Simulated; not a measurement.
A nudged elastic band was laid between two geometries of BF2H2N + H2 (8 atoms, charge 0, multiplicity 1).

Method: RKS PBE0-D4/6-31G* in the program.

```json
{
  "movable images": "9",
  "climbing image": "yes",
  "spring": "5.0 eV/Å²",
  "optimiser": "quadratic models (default)",
  "start path": "through a guess of the saddle point",
  "force threshold": "0.03 eV/Å",
  "iteration limit": "60",
  "end points": "relaxed"
}
```

First end point:

```xyz
8
Properties=species:S:1:pos:R:3
B 0.083 -0.668 0.260
N 0.040 -0.292 1.607
H -0.819 -0.256 2.131
H 0.866 -0.045 2.126
F 1.236 -0.712 -0.403
F -1.029 -0.995 -0.396
H -0.407 3.125 0.914
H -0.310 2.396 1.030
```

Last end point:

```xyz
8
Properties=species:S:1:pos:R:3
B 0.061 0.344 0.048
N -0.128 0.356 1.728
H -0.391 -0.581 2.031
H 0.739 0.613 2.195
F 1.064 -0.583 -0.126
F -1.174 -0.086 -0.381
H 0.348 1.489 -0.240
H -0.859 1.003 2.015
```

Q: Which bonds break or form, and what moves?

A: Bonds broken: H7–H8. Bonds formed: B1–H7, N2–H8. BF2H2N + H2 becomes BF2H4N.

Q: Give the energies along the band, and the barrier.

A: It converged. The highest image is number 6 of 0 to 10, 1.90 eV above the first end and 1.84 eV above the last; the last end lies 0.07 eV above the first. Neighbouring images differ by up to 1.3 eV, so the band resolves the path poorly. A vibrational analysis at the climbing image gives one clearly imaginary mode, 1506i cm⁻¹: a first-order saddle point. The orbitals stay closed-shell, which can raise the energy where a bond breaks towards radicals; this wasn't checked here.

| image | path coordinate (Å) | energy (eV) | H7–H8 (Å) | B1–H7 (Å) | N2–H8 (Å) |
| --- | --- | --- | --- | --- | --- |
| 0 | 0.00 | 0.00 | 0.74 | 3.88 | 2.77 |
| 1 | 0.50 | 0.00 | 0.74 | 3.62 | 2.81 |
| 2 | 1.00 | 0.01 | 0.74 | 3.27 | 2.82 |
| 3 | 1.50 | 0.05 | 0.74 | 2.79 | 2.64 |
| 4 | 2.00 | 0.21 | 0.74 | 2.35 | 2.28 |
| 5 | 2.50 | 0.87 | 0.77 | 1.87 | 1.83 |
| 6 | 3.00 | 1.90 | 1.02 | 1.44 | 1.35 |
| 7 | 3.60 | 0.58 | 1.69 | 1.24 | 1.03 |
| 8 | 4.21 | 0.12 | 2.40 | 1.21 | 1.02 |
| 9 | 4.81 | 0.09 | 2.49 | 1.21 | 1.02 |
| 10 | 5.42 | 0.07 | 2.60 | 1.21 | 1.02 |

Q: What is the geometry of the highest image?

A: 
```xyz
8
Properties=species:S:1:pos:R:3
B -0.018 0.142 0.261
N -0.034 0.217 1.810
H -0.842 -0.168 2.285
H 0.837 0.035 2.294
F 1.187 -0.151 -0.265
F -1.118 -0.424 -0.274
H -0.185 1.558 0.081
H -0.166 1.348 1.078
```

Time of the run: 2.9 min on 1 thread of Intel(R) Xeon(R) 6975P-C (Granite Rapids) (shared host), peak memory 0.14 GiB.
